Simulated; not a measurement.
Reaction (cleavage of the Ga–Si bond): `C#C[Si](F)(F)[GaH2]` + `N#CO` → `N#C[O][GaH2]` + `C#C[SiH](F)F`

Program: an electronic-structure code. Geometries: PBE0-D4/def2-TZVP. ΔE: electronic, gas phase. CCSD(T)/CBS is the MP2 limit (def2-TZVPP, def2-QZVPP) plus CCSD(T) − MP2 in def2-TZVPP, frozen cores. This one scheme is used for every species. DFT in def2-TZVPP. For Ga outer-core shells are correlated without core-valence functions, which leaves a few kJ/mol of doubt a bond. Scalar relativity is left out up to krypton. Each species was taken in one conformer, which may not be the lowest.

`C#C[Si](F)(F)[GaH2]`:

Cartesian coordinates in Å:
```
C -0.052 1.547 -2.032
C -0.132 0.523 -1.398
Si -0.199 -0.893 -0.256
F 0.827 -1.992 -0.783
F -1.644 -1.553 -0.386
Ga 0.289 -0.193 2.007
H 0.014 2.441 -2.610
H 1.769 -0.183 2.521
H -0.871 0.303 2.937
```

`N#CO`:

Cartesian coordinates in Å:
```
N -1.169 -1.041 -0.404
C -0.297 -0.303 -0.243
O 0.693 0.515 -0.132
H 0.773 0.829 0.779
```

`N#C[O][GaH2]`:

Cartesian coordinates in Å:
```
N 0.907 -1.591 1.855
C 0.214 -1.160 1.035
O -0.564 -0.706 0.138
Ga -0.239 0.843 -0.812
H 1.082 1.542 -0.409
H -1.399 1.071 -1.807
```

`C#C[SiH](F)F`:

```xyz
7

C     1.476   -0.100    1.303
C     0.565   -0.033    0.517
Si   -0.755    0.036   -0.716
F    -2.006   -0.770   -0.181
F    -1.204    1.540   -0.911
H     2.278   -0.157    2.004
H    -0.353   -0.515   -2.017
```

CCSD(T)/CBS gives -105.1 kJ/mol.

(1) Another level gave -105.3 kJ/mol. Which?
A. r2SCAN/def2-TZVPP
B. SCS-MP2/def2-TZVPP
C. HF/def2-TZVPP
D. PBE0-D4/def2-TZVPP

Largest T1 diagnostic among the species: 0.015.

Results:

(1) A. r2SCAN -105.3, PBE0-D4 -91.0, SCS-MP2/def2-TZVPP -118.8, HF/def2-TZVPP -126.4 kJ/mol.

At CCSD(T), def2-SVP lies −7.3 kJ/mol from the extrapolated value and def2-TZVPP −3.3 kJ/mol. In def2-TZVPP, CCSD(T) changes the Hartree–Fock value by +18.0 kJ/mol (the triples alone add +1.1 kJ/mol) and MP2 changes it by +9.9 kJ/mol. Leaving LDA and LC-ωPBE aside and taking each functional with its dispersion term where it has one, the values, not all of them listed here, spread over 25.8 kJ/mol, from B2PLYP to PBE-D4.

CCSD(T)/CBS has its own doubt, a few kJ/mol and more with outer-core shells, so smaller differences from it don't rank the levels.

Wall-clock times of runs on species here (4 to 9 atoms): LC-wPBE/def2-TZVPP single point (3 runs), 1.2 to 2.2 s each on 2 to 4 threads; CCSD(T)/def2-SVP single point (4 runs), 1.4 to 7 s each on 2 to 4 threads; PBE0-D4/def2-TZVPP single point (4 runs), 2.1 to 2.7 s each on 2 to 4 threads; CCSD(T)/def2-QZVPP single point, 18 s on one NVIDIA H100 GPU, with 2 threads; CCSD(T)/def2-TZVPP single point (4 runs), 6.6 s to 2.6 min each on 2 to 4 threads; PBE0-D4/def2-TZVP vibrational analysis (4 runs), 22 s to 2.2 min each on 2 to 4 threads. They ran on various AMD EPYC, Arm Neoverse and Intel Xeon processors (where recorded). Some hosts and some GPUs were shared, so the times are rough. The program was a development build.
